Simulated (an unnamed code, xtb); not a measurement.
Molecule: IrO₃, net charge 0, doublet state. SMILES: [O]=[Ir](=[O])=[O]

Atoms: Ir1, O2, O3, O4. Bonds: Ir1-O2, Ir1-O3, Ir1-O4.

Optimised bond lengths (Å) and angles (degrees) at several levels: GFN-FF with xtb; GFN1-xTB with xtb; GFN2-xTB with xtb; B3LYP-D3(BJ)/def2-TZVP with the unnamed code.

| coordinate | GFN-FF | GFN1-xTB | GFN2-xTB | B3LYP-D3(BJ)/def2-TZVP |
|---|---|---|---|---|
| Ir1-O2 | 1.758 | 1.651 | 1.694 | 1.727 |
| Ir1-O4 | 1.758 | 1.600 | 1.590 | 1.694 |
| O2-Ir1-O3 | 120.0 | 102.8 | 108.1 | 110.3 |
| O2-Ir1-O4 | 120.0 | 128.6 | 108.1 | 124.8 |

All four structures are planar. GFN-FF gives three equal bonds. GFN1-xTB and B3LYP-D3(BJ) give two long bonds and one short (Ir1-O3 equals Ir1-O2). GFN2-xTB gives one long bond and two short (Ir1-O3 equals Ir1-O4), so its symmetry axis runs through O2 instead of O4. The GFN-FF and GFN1-xTB optimisations started from the B3LYP-D3(BJ) structure. The B3LYP-D3(BJ) solution is unrestricted and somewhat spin-contaminated (⟨S²⟩ = 0.87).
